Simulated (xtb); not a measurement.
BeO, singlet, from a rough starting geometry (GFN-xTB shapes and energies of metal compounds can be far from the true ones).

Here is a job for xtb.
```
$ xtb mol.xyz --gfn 2 --opt vtight --json

# file mol.xyz
2

Be     0.02587184    -0.09671915    -0.62435932
O     -0.05611513     0.05985570     0.62480959
```

What does this run give for the HOMO-LUMO gap, total energy at the end of the optimisation, dipole moment?


```
Quantity                                         Result
-------------------------------------------  ----------
HOMO-LUMO gap                                   4.23 eV
total energy at the end of the optimisation  -4.7228 Eh
dipole moment                                    6.24 D
```
